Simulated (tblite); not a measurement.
C6H9FO2Si.
Numbering: `[CH3:1][CH2:2][Si@H:3]([F:4])[C:5]1=[CH:6][CH2:7][O:8][C:9]1=[O:10]` (hydrogens: H11, H12, H13 on C1; H14, H15 on C2; H16 on Si3; H17 on C6; H18, H19 on C7)

Computed with GFN2-xTB (tblite), gas phase: L-BFGS steps from a force-field or distance-geometry start until the largest atomic force falls under 0.01 eV/Å.

Step 3: E = -872.7217 eV
```
atom  x, y, z in Å  |  force x, y, z in eV/Å
C1     -3.2115   -0.2068   -0.1292    0.046  -0.162   0.016
C2     -1.8416   -0.6536    0.3790    0.039   0.131  -0.211
Si3    -0.6230    0.3789   -0.6229    0.019   0.201   0.287
F4     -0.6279   -0.1708   -2.1578    0.172   0.156   0.369
C5      1.0828    0.3012    0.1277   -0.204   0.078  -0.293
C6      2.1043   -0.4499   -0.2608   -0.023  -0.182  -0.241
C7      3.2849   -0.2013    0.6067   -0.178   0.074  -0.001
O8      2.8409    0.8012    1.5157   -0.013  -0.057  -0.117
C9      1.5355    1.1098    1.2736   -0.260   0.208   0.056
O10     0.8792    1.9085    1.8925    0.590  -0.325  -0.084
H11    -3.9493   -0.9668    0.1035   -0.280   0.216   0.082
H12    -3.4384    0.7511    0.3363   -0.322  -0.199  -0.128
H13    -3.1743   -0.0707   -1.2101   -0.245  -0.060   0.090
H14    -1.7146   -1.7269    0.2314    0.020   0.061   0.138
H15    -1.7688   -0.4108    1.4389    0.071  -0.295  -0.022
H16    -1.1349    1.7361   -0.6021    0.163   0.150  -0.300
H17     2.0603   -1.1418   -1.0756    0.307  -0.160  -0.083
H18     3.5335   -1.1160    1.1585    0.226   0.137   0.081
H19     4.1531    0.1376    0.0175   -0.128   0.027   0.360
```

Step 4: E = -872.7916 eV
```
atom  x, y, z in Å  |  force x, y, z in eV/Å
C1     -3.2084   -0.2170   -0.1267   -0.219   0.039  -0.074
C2     -1.8393   -0.6466    0.3693   -0.010  -0.088   0.092
Si3    -0.6260    0.3936   -0.6175   -0.024   0.165   0.625
F4     -0.6168   -0.1573   -2.1234    0.145  -0.095  -0.368
C5      1.0745    0.3037    0.1085    0.489  -0.085  -0.025
C6      2.1027   -0.4566   -0.2715   -0.337   0.072  -0.077
C7      3.2718   -0.2011    0.6068   -0.021  -0.037   0.045
O8      2.8347    0.8012    1.5080    0.062  -0.162  -0.091
C9      1.5346    1.1068    1.2664    0.068  -0.234  -0.361
O10     0.9072    1.9018    1.8988   -0.088   0.228   0.245
H11    -3.9655   -0.9493    0.1077   -0.267  -0.100   0.135
H12    -3.4588    0.7340    0.3256   -0.222   0.079   0.033
H13    -3.1904   -0.0741   -1.2021   -0.159  -0.095  -0.118
H14    -1.7141   -1.7202    0.2416    0.090  -0.037  -0.046
H15    -1.7647   -0.4316    1.4330    0.048  -0.116   0.071
H16    -1.1229    1.7414   -0.6210    0.030   0.430  -0.244
H17     2.0797   -1.1544   -1.0837    0.241  -0.103  -0.043
H18     3.5480   -1.1036    1.1611    0.098   0.008   0.128
H19     4.1438    0.1386    0.0419    0.076   0.131   0.073
```

Step 5: E = -872.8143 eV
```
atom  x, y, z in Å  |  force x, y, z in eV/Å
C1     -3.2106   -0.2202   -0.1268   -0.275   0.062  -0.043
C2     -1.8388   -0.6454    0.3673   -0.115  -0.132   0.178
Si3    -0.6273    0.4010   -0.6064    0.017   0.103   0.329
F4     -0.6108   -0.1541   -2.1171    0.131  -0.046  -0.240
C5      1.0792    0.3025    0.1009   -0.029   0.251   0.170
C6      2.0971   -0.4563   -0.2745    0.214  -0.359  -0.297
C7      3.2669   -0.2016    0.6070    0.083  -0.103   0.014
O8      2.8335    0.7986    1.5040    0.021  -0.113  -0.020
C9      1.5337    1.1049    1.2608    0.188  -0.182  -0.245
O10     0.9171    1.9007    1.9028   -0.187   0.203   0.163
H11    -3.9748   -0.9448    0.1111   -0.205  -0.152   0.128
H12    -3.4691    0.7294    0.3225   -0.172   0.127   0.057
H13    -3.1983   -0.0767   -1.2013   -0.129  -0.108  -0.149
H14    -1.7126   -1.7186    0.2443    0.105  -0.066  -0.110
H15    -1.7626   -0.4403    1.4321    0.018  -0.060   0.107
H16    -1.1184    1.7496   -0.6311    0.015   0.441  -0.213
H17     2.0898   -1.1609   -1.0880    0.186   0.022   0.081
H18     3.5544   -1.0994    1.1639    0.035  -0.022   0.109
H19     4.1418    0.1409    0.0513    0.100   0.135  -0.018
```

Problem. Estimate the geometry and energy of step 6. (The exact step hangs on the optimiser's Hessian estimate; all steps are aligned on step 5, rigid shifts and turns removed.)

Solution. E = -872.8411 eV, largest force 0.364 eV/Å
```
atom  x, y, z in Å  |  force x, y, z in eV/Å
C1     -3.2184   -0.2240   -0.1271   -0.276   0.049   0.020
C2     -1.8411   -0.6460    0.3678   -0.243  -0.091   0.160
Si3    -0.6286    0.4127   -0.5887   -0.102   0.076  -0.163
F4     -0.6005   -0.1497   -2.1103    0.108   0.054   0.036
C5      1.0816    0.3066    0.0934    0.149   0.051   0.100
C6      2.0970   -0.4632   -0.2831    0.150  -0.135  -0.064
C7      3.2616   -0.2048    0.6067    0.234  -0.142  -0.048
O8      2.8315    0.7936    1.4984    0.009  -0.072   0.062
C9      1.5349    1.1022    1.2522    0.154   0.056   0.055
O10     0.9291    1.8999    1.9086   -0.173   0.026  -0.058
H11    -3.9905   -0.9408    0.1177   -0.102  -0.178   0.098
H12    -3.4858    0.7253    0.3191   -0.098   0.145   0.059
H13    -3.2111   -0.0821   -1.2026   -0.093  -0.130  -0.112
H14    -1.7087   -1.7176    0.2461    0.101  -0.093  -0.181
H15    -1.7596   -0.4532    1.4329   -0.042   0.004   0.174
H16    -1.1118    1.7680   -0.6484    0.032   0.324  -0.163
H17     2.1064   -1.1698   -1.0928    0.104   0.021   0.051
H18     3.5635   -1.0940    1.1694   -0.024  -0.075   0.085
H19     4.1407    0.1462    0.0636    0.115   0.110  -0.110
```

The energy changes by -0.0269 eV. The first-order estimate −F·Δx gives -0.0401 eV and the mean of the old and new forces, exact on a quadratic surface, -0.0269 eV. The step makes an angle of 57° with the force vector and moves no atom by more than 0.026 Å.

What follows is the cost of the whole relaxation. Hardware: an Arm Neoverse N1 with one thread, no GPU (shared host). Cost: 1.9 s of wall time.
